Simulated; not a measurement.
Input:

Input:
```yaml
crystal:
  periodic: [false, false, false]
  atoms:
    - {symbol: F, position_ang: [-0.00000000, -0.00000000, -1.22923556]}
    - {symbol: B, position_ang: [0.00000000, 0.00000000, 0.00000000]}
    - {symbol: F, position_ang: [0.00000000, 0.00000000, 1.22923556]}
basis:
  gaussian:
    orbitals: def2-TZVPD
hamiltonian:
  xc: {name: r2SCAN0}
total_charge: 1
output: {forces: true}
```

Q: What final total energy does it print?

A: -224.22538 Eh (r2SCAN0/def2-TZVPD). The basis has 117 functions.
